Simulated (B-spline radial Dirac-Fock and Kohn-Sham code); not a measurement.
## Scattering functions of Sg⁺

System: seaborgium as Sg⁺, [Rn] 5f14 6d3 7s2 (predicted ground configuration).

Input of the calculation (task.json; shells as n, l, electrons):

```json
{"items": [{
  "Z": 106,
  "q": 1,
  "cfg": [[1, 0, 2], [2, 0, 2], [2, 1, 6], [3, 0, 2], [3, 1, 6], [3, 2, 10], [4, 0, 2], [4, 1, 6], [4, 2, 10], [4, 3, 14], [5, 0, 2], [5, 1, 6], [5, 2, 10], [5, 3, 14], [6, 0, 2], [6, 1, 6], [6, 2, 3], [7, 0, 2]],
  "A": 269,
  "rrms": 5.9666,
  "do": ["scatter"],
  "s": [0.0, 0.05, 0.1, 0.15, 0.2, 0.25, 0.3, 0.35, 0.4, 0.45, 0.5, 0.6, 0.7, 0.8, 0.9, 1.0, 1.1, 1.2, 1.4, 1.6, 1.8, 2.0, 2.5, 3.0, 3.5, 4.0, 5.0, 6.0],
  "pz": [0, 0.1, 0.2, 0.3, 0.4, 0.5, 0.6, 0.8, 1.0, 1.2, 1.4, 1.6, 1.8, 2.0, 2.5, 3.0, 4.0, 5.0, 7.0, 10.0, 15.0, 20.0, 30.0, 40.0, 60.0, 100.0],
  "hv_scatter": [2000, 8047.8, 17479.3, 20000, 30000, 100000, 200000, 500000]
}]}
```

Command: `python xray_run.py task.json out`

Calculated with an atomic code on a B-spline grid, using Dirac-Fock orbitals of the configuration average with a finite nucleus. f₀ is the Fourier transform of the spherical electron density, S the Waller-Hartree incoherent function, and s = sin θ/λ.

```
s (Å⁻¹)       f₀       S
      0  105.000   0.000
   0.05  103.701   1.583
    0.1  100.286   4.968
   0.15   95.742   8.457
    0.2   90.848  11.749
   0.25   85.976  14.874
    0.3   81.258  17.769
   0.35   76.752  20.451
    0.4   72.504  22.990
   0.45   68.545  25.424
    0.5   64.895  27.752
    0.6   58.504  32.073
    0.7   53.200  36.027
    0.8   48.780  39.710
    0.9   45.055  43.135
      1   41.871  46.304
    1.1   39.105  49.252
    1.2   36.657  52.017
    1.4   32.425  57.020
    1.6   28.773  61.229
    1.8   25.536  64.661
      2   22.690  67.515
    2.5   17.410  73.350
      3   14.399  78.279
    3.5   12.597  82.443
      4   11.167  85.775
      5    8.556  90.431
      6    6.607  93.550
```

f₀ starts at the number of electrons, 105, and has fallen to half at s ≈ 0.72 Å⁻¹. The sum of ⟨r²⟩ over the electrons is 73.03 bohr².
